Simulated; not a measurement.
Results of a calculation; reference values are marked as such.
The holmium ion Ho2+, 65 electrons, occupied as [Xe] 4f11. Code: a radial shooting solver on a logarithmic mesh with Libxc functionals. Model: Dirac Kohn-Sham, PBEsol, spin-unpolarised, spherical densities, finite nucleus; open shells are shared between the two j in proportion to 2j + 1; Fermi nuclear charge, rms radius 5.2022 fm.

Normalised radial functions P(r) = r R(r) (large component), r in bohr:

```
   r/bohr * 4f7/2 (the largest magnitude, 1.1, reaches the edge; | marks zero)
 0.001018 *
 0.001185 *
 0.001379 *
 0.001606 *
  0.00187 *
 0.002176 *
 0.002534 *
  0.00295 *
 0.003434 *
 0.003998 *
 0.004654 *
 0.005418 *
 0.006307 *
 0.007342 *
  0.00848 *
 0.009872 *
  0.01149 *
  0.01338 *
  0.01558 *
  0.01813 *
  0.02111 *
  0.02457 *
  0.02861 *
   0.0333 *
  0.03877 *
  0.04514 *
  0.05255 |*
  0.06117 |*
  0.07121 | *
   0.0829 |  *
  0.09651 |   *
   0.1124 |     *
   0.1308 |        *
   0.1523 |            *
   0.1773 |                 *
   0.2064 |                       *
   0.2402 |                             *
   0.2797 |                                    *
   0.3256 |                                           *
   0.3791 |                                                *
   0.4413 |                                                    *
   0.5137 |                                                      *
    0.598 |                                                     *
   0.6962 |                                                  *
   0.8105 |                                              *
   0.9436 |                                        *
     1.09 |                                  *
    1.269 |                            *
    1.477 |                      *
    1.719 |                 *
    2.002 |            *
     2.33 |         *
    2.713 |      *
    3.158 |   *
    3.676 |  *
     4.28 | *
    4.982 |*
      5.8 *
    6.753 *
    7.861 *
    9.152 *
    10.65 *
```

4f7/2: eigenvalue -16.856 eV, 0 radial nodes, <r> = 0.851 bohr, 90 % of the charge inside 1.50 bohr.

Run time: the run behind this took 0.13 s on one thread (processor not recorded).
